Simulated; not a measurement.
Reactions of C₃H₄Cl₂Si (`C#C[Si](C)(Cl)Cl`).

Isolated molecules relaxed with PBE0-D4/def2-TZVP; ΔE leaves out vibrations. CCSD(T)/CBS is the MP2 limit (def2-TZVPP, def2-QZVPP) plus CCSD(T) − MP2 in def2-TZVPP, frozen cores. This one scheme is used for every species. Functionals use def2-TZVPP. No spin–orbit coupling; open shells (•) take unrestricted orbitals. For Ga outer-core shells are correlated without core-valence functions, which leaves a few kJ/mol of doubt a bond. Scalar relativity is left out up to krypton. One conformer a species, not always the lowest.

| reaction | PBE0-D4 (kJ/mol) |
| --- | --- |
| `C#C[Si](C)(Cl)Cl` → `[CH3]`• + `C#C[Si](Cl)Cl`• | 395 |
| `C#C[Si](C)(Cl)Cl` + `[F][Ga]([F])[Cl]` → `C[Si](Cl)(Cl)Cl` + `C#[C][Ga]([F])[F]` | 7 |
| `C#C[Si](C)(Cl)Cl` + `C#C` → `C#C[Si](Cl)(Cl)C#C` + CH₄ | -26 |
| `C#C[Si](C)(Cl)Cl` → `Cl[Si]Cl` + `C#CC` | 216 |
| `C#C[Si](C)(Cl)Cl` + `C#C[Si](Cl)(Cl)Cl` → `C#C[Si](Cl)(Cl)C#C` + `C[Si](Cl)(Cl)Cl` | -3 |
| `C#C[Si](C)(Cl)Cl` + HCl → `C#C[Si](Cl)(Cl)Cl` + CH₄ | -84 |
| `C#C[Si](C)(Cl)Cl` → `C#C[SiH](Cl)Cl` + `[CH2]` (triplet) | 493 |
| `C#C[Si](C)(Cl)Cl` + H₂ → `C[SiH](Cl)Cl` + `C#C` | 20 |
| `C#C[Si](C)(Cl)Cl` + `CO[SiH2]SC` → `C#C[SiH](C)Cl` + `CO[SiH](Cl)SC` | -2 |
| `C#C[Si](C)(Cl)Cl` + HCl → `C[Si](Cl)(Cl)Cl` + `C#C` | -61 |

Problem. Give the CCSD(T)/CBS values in the same order. (Best estimate.)

Solution. Computed: 414, 4, -27, 220, -3, -84, 494, 20, -3, -60 kJ/mol.

Largest T1 diagnostic: 0.019, for `C#C[Si](Cl)Cl`•.

Wall times of runs on species here (2 to 13 atoms): PBE0-D4/def2-TZVPP single point (20 runs), 0.05 to 12 s each on 2 to 4 threads, plus one NVIDIA H100 GPU for 2 of the runs; PBE0-D4/def2-TZVP vibrational analysis (19 runs), 0.15 s to 4.8 min each on 2 to 4 threads, plus one NVIDIA H100 GPU for one of the runs. They ran on various AMD EPYC and Arm Neoverse processors (where recorded). Some hosts and some GPUs were shared with other jobs. The program was a development build.
